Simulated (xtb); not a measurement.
xtb input (GFN-FF):

```bash
xtb mol.xyz --gfnff --opt tight --chrg 1 --uhf 0
```
mol.xyz:
```
3

Sc     0.45952104     0.15337693     0.55001912
Cl     1.06729455     0.22866685    -1.55870886
Cl    -1.63493819    -0.41813248     0.87927348
```

Output:

```
           -------------------------------------------------
          |                Calculation Setup                |
           -------------------------------------------------

          ==================== Thresholds ====================
          CN  :   150.00000
          rep :   500.00000
          disp:  2500.00000
          HB1 :   250.00000
          HB2 :   450.00000

          Pauling EN used:
          Z :17  EN :  3.16
          Z :21  EN :  1.36
          electric field strengths (au): 0.000

           -------------------------------------------------
          |           Force Field Initialization            |
           -------------------------------------------------

          distances ...
          ----------------------------------------
          generating topology and atomic info file ...
          pair mat ...
          computing topology distances matrix with Floyd-Warshall algo ...
          making topology EEQ charges ...
          #fragments for EEQ constrain: 1
          ----------------------------------------
          generating topology and atomic info file ...
          pair mat ...
          computing topology distances matrix with Floyd-Warshall algo ...
          making topology EEQ charges ...
          #fragments for EEQ constrain: 1
          rings ...
          # BATM   0
          # H in HB   0
          doing iterative Hueckel for 2 subsystem(s) ...

  atom   neighbors  erfCN metchar sp-hybrid imet pi  qest     coordinates
    1  Sc      2    1.92   0.01         1    2    0   0.414    0.868369    0.289840    1.039386
    2  Cl      1    0.98   0.00         0    0    0   0.293    2.016894    0.432118   -2.945533
    3  Cl      1    0.98   0.00         0    0    0   0.293   -3.089585   -0.790156    1.661586

          #atoms :   3
          #bonds :   2
          #angl  :   1
          #tors  :   0
          #nmol  :   1
          #optfrag :   1
           -------------------------------------------------
          |                   G F N - F F                   |
          |          A general generic force-field          |
          |                  Version 1.0.3                  |
           -------------------------------------------------
          Number of HB bonds (bound hydrogen)     0
          Number of HB bonds (unbound hydrogen)   0
          Number of XB bonds                      0

 E+G (total)                   0 d,  0 h,  0 min,  0.000 sec
 distance/D3 list               ...        0 min,  0.000 sec (  1.185%)
[...]
     iter. time                 ...        0 min,  0.000 sec
 * total energy  :     1.1887870 Eh     change       -0.8163862E-07 Eh
   gradient norm :     0.0000852 Eh/α   predicted    -0.1442462E-06 (  76.69%)
   displ. norm   :     0.0013279 α      lambda       -0.7193121E-07
   maximum displ.:     0.0011803 α      in ANC's #2, #1, #1, ...

   *** GEOMETRY OPTIMIZATION CONVERGED AFTER 9 ITERATIONS ***

------------------------------------------------------------------------
 total energy gain   :        -0.0319410 Eh      -20.0433 kcal/mol
 total RMSD          :         1.1956395 a0        0.6327 Å
 total power (kW/mol):        -9.3178995 (step)********** (real)
------------------------------------------------------------------------

 ANCopt (total)                0 d,  0 h,  0 min,  0.002 sec
 optimizer setup                ...        0 min,  0.000 sec (  7.576%)
 model hessian                  ...        0 min,  0.000 sec ( 10.288%)
 ANC generation                 ...        0 min,  0.000 sec (  7.422%)
 coordinate transformation      ...        0 min,  0.000 sec (  2.166%)
 single point calculation       ...        0 min,  0.000 sec ( 15.349%)
 optimization log               ...        0 min,  0.000 sec ( 18.582%)
 hessian update                 ...        0 min,  0.000 sec (  1.352%)
 rational function              ...        0 min,  0.000 sec ( 14.336%)

================
 final structure:
================
3
 xtb: 6.7.1
Sc          -0.03591572146328       -0.01198779624544       -0.04298896203608
Cl           1.58073504241505        0.37495175973487       -1.50194205776542
Cl          -1.65294192095177       -0.39905266348943        1.41551475980152

 Bond Distances (Angstroems)
 ---------------------------
Sc1-Cl2=2.2117       Sc1-Cl3=2.2117       Cl2-Sc1=2.2117       Cl3-Sc1=2.2117
 Sc Cl Rav=2.2117 sigma=0.0000  Rmin=2.2117  Rmax=2.2117     2

 selected bond angles (degree)
 --------------------
Cl3-Sc1-Cl2=179.98

 selected dihedral angles (degree)
 ---------------------------------

           -------------------------------------------------
          |                Final Singlepoint                |
           -------------------------------------------------
         :::::::::::::::::::::::::::::::::::::::::::::::::::::
         ::                     SUMMARY                     ::
         :::::::::::::::::::::::::::::::::::::::::::::::::::::
         :: total energy               1.188786959703 Eh    ::
         :: gradient norm              0.000085170271 Eh/a0 ::
         ::.................................................::
         :: bond energy               -0.165832614977 Eh    ::
         :: angle energy               0.000000001656 Eh    ::
         :: torsion energy             0.000000000000 Eh    ::
         :: repulsion energy           0.000216730348 Eh    ::
         :: electrostat energy         1.355573781293 Eh    ::
         :: dispersion energy         -0.001170938616 Eh    ::
         :: HB energy                  0.000000000000 Eh    ::
         :: XB energy                  0.000000000000 Eh    ::
         :: bonded atm energy          0.000000000000 Eh    ::
         :: external energy            0.000000000000 Eh    ::
         :: add. restraining           0.000000000000 Eh    ::
         :: total charge               1.000000000000 e     ::
         :::::::::::::::::::::::::::::::::::::::::::::::::::::

           -------------------------------------------------
          |                Property Printout                |
           -------------------------------------------------

molecular dipole:
                 x           y           z       tot (Debye)
 q only:       -0.068      -0.023      -0.081       0.276
           -------------------------------------------------
          |                Geometry Summary                 |
           -------------------------------------------------

      molecular mass/u    :      115.8617834
   center of mass at/Å    :       -0.0360306      -0.0120261      -0.0431265
  moments of inertia/u·Å² :        0.2466432E-05   0.3468593E+03   0.3468593E+03
rotational constants/cm⁻¹ :        0.6834826E+07   0.4860078E-01   0.4860078E-01

 * 2 selected distances

     #   Z          #   Z                                           value/Å
     1  21 Sc       2  17 Cl                                      2.2117475 (min)
     1  21 Sc       3  17 Cl                                      2.2117475 (max)

 * 1 distinct bonds (by element types)

   Z      Z             #   av. dist./Å        max./Å        min./Å
  17 Cl  21 Sc          2     2.2117475     2.2117475     2.2117475

optimized geometry written to: xtbopt.xyz

           -------------------------------------------------
          | TOTAL ENERGY                1.188786959703 Eh   |
          | GRADIENT NORM               0.000085170271 Eh/α |
           -------------------------------------------------
########################################################################
[WARNING] Runtime exception occurred
-1- gfnff_setup: Could not read topology file.
########################################################################

------------------------------------------------------------------------
------------------------------------------------------------------------
 total:
 SCF:
 ANC optimizer:
Note: The following floating-point exceptions are signalling: IEEE_UNDERFLOW_FLAG IEEE_DENORMAL
normal termination of xtb
```
